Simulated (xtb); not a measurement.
C5H11N2, charge -1, singlet, geometry from GFN2-xTB (a state made from the parent by changing its charge). Base run: GFN2-xTB run with xtb.

xtb was given this input:
```
$ xtb mol.xyz --gfn 2 --chrg -1 --uhf 0 --json

# file mol.xyz
18

C      2.54633656     0.34613736     0.04126230
C      1.01659727     0.59806744    -0.13674803
N      0.45094667     1.49651782    -0.70529373
N      0.36602343    -0.57276357     0.63718732
C     -1.03838185    -0.79589937     0.39669959
C     -1.80856950     0.44788034     0.83386891
C     -1.35572873    -1.09781319    -1.08108936
H      2.78656341     0.17722451     1.09263820
H      2.86783606    -0.52840364    -0.53383155
H      3.09633348     1.21632692    -0.31724544
H      0.89088290    -1.42013345     0.42737675
H     -1.36062988    -1.67035360     1.00641352
H     -1.35494912     1.27273857     0.27573907
H     -1.67252320     0.62004679     1.89963496
H     -2.87248598     0.35556613     0.61307309
H     -2.42631140    -1.23372109    -1.23984936
H     -1.00079041    -0.24767044    -1.65952531
H     -0.83423889    -1.99813603    -1.41163928
```

Each row names what was changed in the base input (with any setting that the change needs).

```json
[
 {"change": "base", "ΔE vs base (kcal/mol)": "0.000", "SCF cycles": "10"},
 {"change": "charge = -1; multiplicity = 5", "ΔE vs base (kcal/mol)": "334.0", "SCF cycles": "13"},
 {"change": "charge = -1; multiplicity = 3", "ΔE vs base (kcal/mol)": "99.2", "SCF cycles": "10"},
 {"change": "charge = 1; multiplicity = 1", "ΔE vs base (kcal/mol)": "427.4", "SCF cycles": "13"},
 {"change": "charge = 0; multiplicity = 2", "ΔE vs base (kcal/mol)": "133.5", "SCF cycles": "11"},
 {"change": "charge = -2; multiplicity = 2", "ΔE vs base (kcal/mol)": "139.0", "SCF cycles": "11"},
 {"change": "charge = 0; multiplicity = 4", "ΔE vs base (kcal/mol)": "267.1", "SCF cycles": "17"}
]
```

All states are at the same geometry, so the differences are vertical. In GFN-xTB differences between charges lack an empirical shift and aren't ionisation energies, and spin states lack spin polarisation.
